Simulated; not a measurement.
The input (input.yaml):

```yaml
crystal:
  periodic: [false, false, false]
  atoms:
    - { symbol: Ti, position_ang: [0.0, 0.0, 0.0] }
    - { symbol: F, position_ang: [0.0, 0.0, 1.83] }
    - { symbol: Cl, position_ang: [2.2349, 0.0, -0.7892] }
    - { symbol: Cl, position_ang: [-1.1163, 1.9339, -0.7892] }
    - { symbol: O, position_ang: [-0.9043, -1.5667, -0.6394] }
    - { symbol: Si, position_ang: [-1.786, -2.6287, 0.3184] }
    - { symbol: H, position_ang: [-1.3764, -2.4828, 1.7121] }
    - { symbol: H, position_ang: [-3.2095, -2.3281, 0.1961] }
    - { symbol: H, position_ang: [-1.5394, -3.9994, -0.1197] }
basis:
  gaussian: { orbitals: def2-SVP }
hamiltonian:
  xc: pbe
relax:
  f_tol: 0.02
  max_steps: 40
```

Command:

```bash
$ dft run input.yaml --threads 4 --pin off --max-ram 5120MiB --backend cpu --events-out ev --progress --plain --runs-dir out
```

Hardware: 4 threads of Arm Neoverse V1, on a shared host.

**Question.** Roughly how long does this run take, and how much memory?

**Answer.** 33 s, with a peak of 0.21 GiB, for 13 ionic steps.
